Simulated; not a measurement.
Values are calculated unless marked as measured or tabulated.
Am48+, 47 electrons, occupied as [Kr] 4d10 4f1 (the NIST ground configuration).

Level of theory: scalar-relativistic Kohn-Sham, LB94 model potential, spin-polarised, spherical densities, finite nucleus; open shells are filled with parallel spins first (spin-orbit coupling, left out, can overturn this in heavy ions); Fermi nuclear charge, rms radius 5.9048 fm (a radial shooting solver on a logarithmic mesh with Libxc functionals).

Energy parts (Ry):
| part | energy |
|---|---|
| kinetic | 69351.5675 |
| electron-nucleus | -138934.5475 |
| Hartree | 12716.1121 |
(The LB94 potential has no energy functional, so no total or exchange-correlation energy is given.)

Orbitals (lengths in bohr, moments of r in powers of bohr):
1s up: occ. 1; eigenvalue (Ry) -9411.631; <1/r> 130.1; <r^4> 1.640e-07
1s down: occ. 1; eigenvalue (Ry) -9411.632; <1/r> 130.1; <r^4> 1.640e-07
2s up: occ. 1; eigenvalue (Ry) -1918.721; <1/r> 30.70; <r^4> 0.00002207
2s down: occ. 1; eigenvalue (Ry) -1918.725; <1/r> 30.70; <r^4> 0.00002207
2p up: occ. 3; eigenvalue (Ry) -1606.801; <1/r> 25.21; <r^4> 0.00002073
2p down: occ. 3; eigenvalue (Ry) -1606.805; <1/r> 25.21; <r^4> 0.00002073
3s up: occ. 1; eigenvalue (Ry) -612.6470; <1/r> 11.35; <r^4> 0.0007538
3s down: occ. 1; eigenvalue (Ry) -612.6355; <1/r> 11.35; <r^4> 0.0007533
3p up: occ. 3; eigenvalue (Ry) -526.3116; <1/r> 9.832; <r^4> 0.0009064
3p down: occ. 3; eigenvalue (Ry) -526.2899; <1/r> 9.833; <r^4> 0.0009057
3d up: occ. 5; eigenvalue (Ry) -455.7203; <1/r> 9.080; <r^4> 0.0006922
3d down: occ. 5; eigenvalue (Ry) -455.7088; <1/r> 9.081; <r^4> 0.0006914
4s up: occ. 1; eigenvalue (Ry) -265.5577; <1/r> 5.274; <r^4> 0.01223
4s down: occ. 1; eigenvalue (Ry) -265.3664; <1/r> 5.273; <r^4> 0.01224
4p up: occ. 3; eigenvalue (Ry) -235.1777; <1/r> 4.682; <r^4> 0.01582
4p down: occ. 3; eigenvalue (Ry) -234.9999; <1/r> 4.680; <r^4> 0.01584
4d up: occ. 5; eigenvalue (Ry) -207.5379; <1/r> 4.332; <r^4> 0.01694
4d down: occ. 5; eigenvalue (Ry) -207.3625; <1/r> 4.330; <r^4> 0.01697
4f up: occ. 1; eigenvalue (Ry) -182.1830; <1/r> 4.080; <r^4> 0.01289
4f down: occ. 0; eigenvalue (Ry) -182.0148; <1/r> 4.080; <r^4> 0.01291
5s up: occ. 0; eigenvalue (Ry) -147.8760; <1/r> 2.943; <r^4> 0.1094
5s down: occ. 0; eigenvalue (Ry) -147.8001; <1/r> 2.942; <r^4> 0.1095
5p up: occ. 0; eigenvalue (Ry) -134.6119; <1/r> 2.685; <r^4> 0.1397
5p down: occ. 0; eigenvalue (Ry) -134.5425; <1/r> 2.684; <r^4> 0.1400

The highest occupied level is 4f up at -2478.7 eV. Summed over all electrons, <r^2> = 2.405 bohr^2, which gives a Langevin (diamagnetic) susceptibility term of -1.9 x 10^-6 cm^3/mol. The spin density at the nucleus is -4.40 e/bohr^3 (1s 0.07, 2s 2.63, 3s -31.72, 4s 24.61). Spin moment in Bohr magnetons: 1. The electron density at the nucleus is 8.756e+06 e/bohr^3 (large components only). For comparison, the ionisation energy in NIST's Atomic Spectra Database is 2480 eV (theoretical). In exact Kohn-Sham theory the highest level is minus the ionisation energy; the functional's error, spin-orbit coupling or QED terms that a run lacks, the filling of open shells and the uncertainty of a tabulated value can all part the two.

The calculation behind this needed 0.27 s of wall time on one thread (processor not recorded).
